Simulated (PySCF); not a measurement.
Species: CH₇BF₂SiSn.
Numbering: `[F:1][B:2]([F:3])[SiH2:4][CH2:5][SnH3:6]` (hydrogens: H7, H8 on Si4; H9, H10 on C5; H11, H12, H13 on Sn6)

Structure used (PBE0-D3(BJ)/def2-SVP), in Å, numbered top down from 1:
```
atom  x, y, z in Å
F1    -0.4722    2.2681    0.0867
B2    -1.5507    1.5269   -0.1224
F3    -2.6773    2.1873   -0.2970
Si4   -1.3908   -0.5009   -0.1523
C5     0.3518   -0.9908   -0.6445
Sn6    1.9059   -0.0819    0.5640
H7    -2.4316   -1.0718   -1.0657
H8    -1.6903   -0.9941    1.2319
H9     0.4694   -2.0834   -0.5700
H10    0.5417   -0.7097   -1.6928
H11    2.5431    1.2845   -0.2441
H12    1.2557    0.3834    2.0802
H13    3.1530   -1.2324    0.8140
```

Theory: PBE0-D3(BJ)/def2-SVP geometry optimisation, gas phase, def2 core potentials past Kr (PySCF 2.14.0).

Take the most abundant isotopes and a rigid rotor. The values belong to one conformer with, in the numbering `[F:1][B:2]([F:3])[SiH2:4][CH2:5][SnH3:6]`, F1–B2–Si4–C5 -26°, B2–Si4–C5–Sn6 54°.

Give the principal moments of inertia and the rotational constants in MHz.

Ia = 170.66, Ib = 735.29, Ic = 873.24 u·Å²; 505379 MHz·u·Å²/I gives A = 2961, B = 687.3, C = 578.7 MHz.

Classify the top.

A near-prolate asymmetric top: κ = (2 × 687.3 − 2961 − 578.7)/(2961 − 578.7) = -0.91.

What does the inertial defect say?

Not planar: Δ = Ic − Ia − Ib = -32.70 u·Å². For a rigid frame Δ = −2 Σ m c², so Σ m c² = 16.35 u·Å² lies off the ab plane: 9.83 from hydrogen and 6.52 from heavier atoms. The atom farthest from that plane is 1.72 Å away.

Where do the levels up to J = 2 lie, in MHz?

Above 0(0,0):
J = 1: 1(0,1) 1266, 1(1,1) 3540, 1(1,0) 3649
J = 2: 2(0,2) 3794, 2(1,2) 5964, 2(1,1) 6289, 2(2,1) 13111, 2(2,0) 13115

Which lines would a microwave search look for?

The dipole components are |μa| = 0.73 D, |μb| = 1.04 D, |μc| = 0.47 D. The squared components, which scale the intensities, stand as 0.48 : 1.00 : 0.21 (a : b : c). Some lines, for components of 0.1 D or more:

| type | branch | J(Ka,Kc) | MHz | lower level (cm⁻¹) |
| --- | --- | --- | --- | --- |
| b | R | 3(0,3) ← 2(1,2) | 1614 | 0.199 |
| a | R | 2(1,2) ← 1(1,1) | 2424 | 0.118 |
| b | Q | 2(1,1) ← 2(0,2) | 2495 | 0.127 |
| a | R | 2(0,2) ← 1(0,1) | 2528 | 0.042 |
| b | R | 1(1,1) ← 0(0,0) | 3540 | 0.000 |
| c | R | 1(1,0) ← 0(0,0) | 3649 | 0.000 |
| a | R | 3(2,2) ← 2(2,1) | 3798 | 0.437 |
| b | R | 2(1,2) ← 1(0,1) | 4698 | 0.042 |
| c | Q | 3(2,2) ← 3(1,2) | 6661 | 0.342 |
| c | Q | 2(2,1) ← 2(1,1) | 6822 | 0.210 |
| b | Q | 2(2,0) ← 2(1,1) | 6826 | 0.210 |
| b | R | 2(2,0) ← 1(1,1) | 9575 | 0.118 |
| b | R | 3(2,2) ← 2(1,1) | 10620 | 0.210 |
| c | R | 3(2,1) ← 2(1,1) | 10639 | 0.210 |
| c | R | 3(2,2) ← 2(1,2) | 10946 | 0.199 |
| c | Q | 3(3,1) ← 3(2,1) | 11625 | 0.565 |

Estimate the classical rotational partition function at 25 K, 100 K and 500 K.

Point group C1, symmetry number σ = 1; q = (√π/σ)·√((kT/h)³/(ABC)), k/h = 20836.6 MHz/K: 19400 at 25 K, 155000 at 100 K, 1740000 at 500 K.

Stationary, but not proved a minimum. Constants of a rigid frame at the computed geometry: no zero-point averaging, no centrifugal distortion. A rigid rotor knows nothing of internal rotation, which can split or shift real lines. Quadrupole hyperfine structure (11B) is left out.

The PBE0-D3(BJ)/def2-SVP geometry optimisation behind this (13 atoms in its input) took 2.9 min on one thread of Arm Neoverse V1, with a peak memory of 0.53 GiB. The host was shared with other jobs.
